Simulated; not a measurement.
All-electron atom: Lu3+ in [Xe] 4f14 (the NIST ground configuration). Method: scalar-relativistic Kohn-Sham, LDA (Slater exchange, Perdew-Wang correlation), spin-polarised, spherical densities, finite nucleus; Fermi nuclear charge, rms radius 5.37 fm; computed with a radial shooting solver on a logarithmic mesh with Libxc functionals.

X-ray form factor f0, the Fourier transform of the density (f0(0) = 68):

sin(theta)/lambda (1/angstrom),f0 (electrons)
0.05,67.419
0.1,65.757
0.15,63.228
0.2,60.121
0.25,56.725
0.3,53.280
0.4,46.826
0.5,41.302
0.6,36.660
0.8,29.323
1,23.966
1.25,19.498
1.5,16.727
2,13.210

Cost: the run behind this took 0.3 s of wall time on one thread (processor not recorded).
